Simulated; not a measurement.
Isolated molecules relaxed with PBE0-D4/def2-TZVP; ΔE leaves out vibrations. CCSD(T)/CBS adds triple-zeta CCSD(T) − MP2 to the extrapolated MP2 energy (def2 sets, frozen cores). For Br outer-core shells are correlated without core-valence functions, which leaves a few kJ/mol of doubt a bond. Scalar relativity is left out up to krypton. One conformer a species, not always the lowest.

Consider the formal exchange of groups at the Si–C bond: `[SiH3][CH2][AlH][Br]` + `CSC(C)F` → `CC(F)S[SiH3]` + `C[CH2][AlH][Br]`.

| species | CCSD(T)/def2-TZVPP energy (Eh) |
| --- | --- |
| `[SiH3][CH2][AlH][Br]` | -3145.47003 |
| `CSC(C)F` | -615.78251 |
| `CC(F)S[SiH3]` | -866.81740 |
| `C[CH2][AlH][Br]` | -2894.44564 |

Work out ΔE.

ΔE = (-866.81740) + (-2894.44564) − (-3145.47003) − (-615.78251) = -0.01050 Eh = -27.6 kJ/mol. CCSD(T)/CBS gives -27.9 kJ/mol.

Largest T1 diagnostic among the species: 0.011.

In def2-TZVPP, CCSD(T) changes the Hartree–Fock value by +3.2 kJ/mol (the triples alone add +0.5 kJ/mol) and MP2 changes it by +3.0 kJ/mol.

Wall times of runs on species here (10 to 12 atoms): PBE0-D4/def2-TZVPP single point (4 runs), 1.6 to 4.4 s each; CCSD(T)/def2-TZVPP single point (4 runs), 52 s to 4.6 min each. They ran on 4 threads of Arm Neoverse V1 or Arm Neoverse V2 (where recorded). Some hosts were shared, and the program was a development build.
